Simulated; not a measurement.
Q: Calculated with a radial shooting solver on a logarithmic mesh with Libxc functionals: scalar-relativistic Kohn-Sham, PBE, spin-polarised, spherical densities, finite nucleus; open shells are filled with parallel spins first (spin-orbit coupling, left out, can overturn this in heavy ions); Fermi nuclear charge, rms radius of each element as measured or else 0.836 A^(1/3) + 0.57 fm. Response by self-consistent Sternheimer equations with the Hartree and adiabatic LDA kernel, the relativistic mass of each level held fixed and spin-orbit coupling left out. For heavy and open-shell atoms this level of theory can miss by tens of per cent. Estimate the static dipole polarisabilities of Pa ([Rn] 5f2 6d1 7s2) and Bh+ ([Rn] 5f14 6d4 7s2) and the C6 coefficients of the three pairs.

A: alpha = 160.3 and 31.72 bohr^3; C6 = 2768 (Pa-Pa), 871.1 (Pa-Bh+), 343.1 (Bh+-Bh+) hartree bohr^6.

Run times: of two timed runs behind this, the shorter took 2.3 s of wall time and the longer 2.4 s, on one thread (processor not recorded).
